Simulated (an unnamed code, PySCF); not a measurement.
This singlet lies 2.56 eV below the relaxed triplet at the level frozen-core CCSD(T)/cc-pVTZ // PBE0-D3(BJ)/def2-TZVP (unnamed code).

Calculation: PBE0-D3(BJ)/def2-TZVP in PySCF 2.14.0.

```python
import json, numpy as np
from pyscf import gto, dft
from fastk import lowrank_exchange
atoms = """
N     -0.873043    -0.096913     0.296175
C      0.380865    -0.284285     0.660263
O      1.162030     0.292031    -0.265167
H     -1.604214    -0.464144     0.876156
H     -1.135447     0.404306    -0.548311
H      2.069814     0.149007     0.010709
"""
def scf(charge, spin, dm0=None):
    mol = gto.M(atom=atoms, basis='def2-tzvp', ecp={}, charge=charge, spin=spin, verbose=4, max_memory=1680)
    mf = dft.KS(mol, xc='pbe0').density_fit(auxbasis="def2-universal-jkfit")
    mf.disp = 'd3bj'
    mf.grids.level = 3
    mf.conv_tol = 1e-8
    mf.max_cycle = 60
    mf.kernel(dm0)
    if not mf.converged:
        mf = mf.newton().run(mf.mo_coeff, mf.mo_occ).undo_soscf()
    return mf
mf = scf(0, 0)
lowrank_exchange(mf)  # same exchange matrices as the stock routine, built faster for response steps
e, occ = np.ravel(mf.mo_energy), np.ravel(mf.mo_occ)
ev = 27.211386245988
occupied, empty = np.sort(e[occ > 0]) * ev, np.sort(e[occ == 0]) * ev
print("highest occupied levels (eV):", np.round(occupied[-6:], 3))
print("lowest empty levels (eV):", np.round(empty[:6], 3))
res = dict(converged=bool(mf.converged), energy=mf.e_tot, dispersion=float(mf.get_dispersion()) if mf.do_disp() else 0.0, nlc=bool(mf.do_nlc()), nao=mf.mol.nao, cycles=mf.cycles,
           occupied=occupied[-8:].tolist(), empty=empty[:8].tolist(), dipole=mf.dip_moment().tolist(), s2=float(mf.spin_square()[0]),
           mulliken=mf.mulliken_pop(verbose=3)[1].tolist(), meta_lowdin=mf.mulliken_meta(verbose=3)[1].tolist())
mf.grids = dft.gen_grid.Grids(mf.mol).set(level=1).build()  # coarser grid for the response steps
res["stable_to_uks"] = bool(mf.stability(internal=False, external=True, return_status=True)[3])
json.dump(res, open("result.json", "w"))
```

Output (fastk is a local helper that only speeds up exchange builds; the second block of atomic charges is the meta-Löwdin one):

```
nuclear repulsion = 71.228678289473
number of shells = 45
number of NR pGTOs = 162
number of NR cGTOs = 111
basis = def2-tzvp
ecp = {}

******** <class 'pyscf.df.df_jk.DFRKS'> ********
method = DFRKS
initial guess = minao
damping factor = 0
level_shift factor = 0
DIIS = <class 'pyscf.scf.diis.CDIIS'>
diis_start_cycle = 1
diis_space = 8
diis_damp = 0
SCF conv_tol = 1e-08
SCF conv_tol_grad = None
SCF max_cycles = 60
direct_scf = False
XC library pyscf.dft.libxc version 7.1.2
    S. Lehtola, C. Steigemann, M. J. T. Oliveira, and M. A. L. Marques,  SoftwareX 7, 1–5 (2018)
XC functionals = pbe0
    C. Adamo and V. Barone,  J. Chem. Phys. 110, 6158 (1999)
    M. Ernzerhof and G. E. Scuseria,  J. Chem. Phys. 110, 5029 (1999)
radial grids:
    Treutler-Ahlrichs [JCP 102, 346 (1995); DOI:10.1063/1.469408] (M4) radial grids

becke partition: Becke, JCP 88, 2547 (1988); DOI:10.1063/1.454033
grids dens level: 3
symmetrized grids: False
small_rho_cutoff = 0
Initial guess from minao.
tot grids = 71528
******** <class 'pyscf.df.df.DF'> ********
auxbasis = def2-universal-jkfit
Calc dispersion correction with DFTD3.
Parameters: xc=pbe0, version=d3bj, atm=False
init E= -170.062853527139
  HOMO = -0.254426556866918  LUMO = -0.0494682649727061  gap/eV = 5.57720
cycle= 1 E= -169.658319535738  delta_E= 0.405  |g|= 0.566  |ddm|= 1.85
  HOMO = -0.179657207669674  LUMO = 0.0481118786007353  gap/eV = 6.19791
cycle= 2 E= -169.585751924034  delta_E= 0.0726  |g|= 0.861  |ddm|= 0.988
  HOMO = -0.216449413717527  LUMO = 0.0313878927221875  gap/eV = 6.74400
cycle= 3 E= -169.715142733683  delta_E= -0.129  |g|= 0.0994  |ddm|= 0.568
  HOMO = -0.231685085763861  LUMO = 0.018789257210674  gap/eV = 6.81575
cycle= 4 E= -169.71692425332  delta_E= -0.00178  |g|= 0.0365  |ddm|= 0.0988
  HOMO = -0.230008471389752  LUMO = 0.0225407345212609  gap/eV = 6.87221
cycle= 5 E= -169.717181288333  delta_E= -0.000257  |g|= 0.00912  |ddm|= 0.0239
  HOMO = -0.228572083150901  LUMO = 0.0235071850841102  gap/eV = 6.85943
cycle= 6 E= -169.717197909896  delta_E= -1.66e-05  |g|= 0.00315  |ddm|= 0.00991
  HOMO = -0.229042161311632  LUMO = 0.0231115414954459  gap/eV = 6.86145
cycle= 7 E= -169.717200099531  delta_E= -2.19e-06  |g|= 0.000321  |ddm|= 0.00356
  HOMO = -0.229010024625371  LUMO = 0.0231414047391496  gap/eV = 6.86139
cycle= 8 E= -169.717200125395  delta_E= -2.59e-08  |g|= 6.67e-05  |ddm|= 0.000377
  HOMO = -0.229015984169642  LUMO = 0.0231371777526377  gap/eV = 6.86144
cycle= 9 E= -169.717200126495  delta_E= -1.1e-09  |g|= 1.08e-05  |ddm|= 0.000112
  HOMO = -0.229016964856473  LUMO = 0.0231369428308099  gap/eV = 6.86146
Extra cycle  E= -169.717200126495  delta_E= -1.99e-13  |g|= 1.19e-05  |ddm|= 2.3e-05
converged SCF energy = -169.717200126495
highest occupied levels (eV): [-15.62  -13.615 -12.574 -11.659  -8.612  -6.232]
lowest empty levels (eV): [0.63  1.233 1.603 2.609 5.169 6.076]
Calc dispersion correction with DFTD3.
Parameters: xc=pbe0, version=d3bj, atm=False
Dipole moment(X, Y, Z, Debye): -1.07640,  0.55864, -0.97404
 ** Mulliken atomic charges  **
charge of    0N =     -0.32999
charge of    1C =     -0.12664
charge of    2O =     -0.36141
charge of    3H =      0.26156
charge of    4H =      0.20815
charge of    5H =      0.34834
 ** Mulliken atomic charges  **
charge of    0N =     -0.34491
charge of    1C =     -0.06210
charge of    2O =     -0.44114
charge of    3H =      0.26508
charge of    4H =      0.21519
charge of    5H =      0.36787
tot grids = 22896
rhf_real2complex: lowest eigs of H = [0.1560802  0.22225827 0.23415229]
<class 'pyscf.df.df_jk.DFRKS'> wavefunction is stable in the real -> complex stability analysis
rhf_external: lowest eigs of H = [0.0776536  0.18631943 0.20553072]
<class 'pyscf.df.df_jk.DFRKS'> wavefunction is stable in the RHF/RKS -> UHF/UKS stability analysis
```

Cost: about 15 core-seconds (a rough figure).
